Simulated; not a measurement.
The numbers below are computed, except where a source is named.
The francium ion Fr66+, 21 electrons, occupied as [Ar] 3d3 (the NIST ground configuration). Level of theory: Dirac Kohn-Sham, BLYP, spin-unpolarised, spherical densities, finite nucleus; open shells fill j = l - 1/2 first; Fermi nuclear charge, rms radius 5.6951 fm (a radial shooting solver on a logarithmic mesh with Libxc functionals).

Unscreened Slater integrals over Kohn-Sham orbitals (hartree). Large and small components are both included. Empty in this configuration: 3d5/2.

\begin{tabular}{lr}
integral & value \\ \hline
F0(3d3/2,3d3/2) & 6.7218 \\
F2(3d3/2,3d3/2) & 3.4457 \\
F0(3d3/2,3p3/2) & 6.0845 \\
F2(3d3/2,3p3/2) & 2.8406 \\
G1(3d3/2,3p3/2) & 2.8535 \\
G3(3d3/2,3p3/2) & 1.9353 \\
F0(3d3/2,3p1/2) & 6.4409 \\
G1(3d3/2,3p1/2) & 3.4565 \\
F0(3d3/2,3s1/2) & 6.1978 \\
G2(3d3/2,3s1/2) & 2.4177 \\
F0(3d3/2,3d5/2) & 6.6110 \\
F2(3d3/2,3d5/2) & 3.4072 \\
G2(3d3/2,3d5/2) & 3.3102 \\
G4(3d3/2,3d5/2) & 2.1432 \\
F0(3p3/2,3p3/2) & 5.7195 \\
F2(3p3/2,3p3/2) & 2.8315 \\
F0(3p3/2,3p1/2) & 5.9909 \\
G2(3p3/2,3p1/2) & 2.8108 \\
F0(3p3/2,3s1/2) & 5.8006 \\
G1(3p3/2,3s1/2) & 3.7352 \\
F0(3p3/2,3d5/2) & 6.0042 \\
F2(3p3/2,3d5/2) & 2.8566 \\
G1(3p3/2,3d5/2) & 2.9363 \\
G3(3p3/2,3d5/2) & 1.9930 \\
F0(3p1/2,3p1/2) & 6.3262 \\
F0(3p1/2,3s1/2) & 6.0875 \\
G1(3p1/2,3s1/2) & 3.7316 \\
F0(3p1/2,3d5/2) & 6.3440 \\
G3(3p1/2,3d5/2) & 2.2558 \\
F0(3s1/2,3s1/2) & 5.8999 \\
F0(3s1/2,3d5/2) & 6.1148 \\
G2(3s1/2,3d5/2) & 2.4660 \\
F0(3d5/2,3d5/2) & 6.5078 \\
F2(3d5/2,3d5/2) & 3.3776 \\
F4(3d5/2,3d5/2) & 2.1884 \\
\end{tabular}

Time and hardware: the run behind this took 0.09 s of wall time on one thread (processor not recorded).
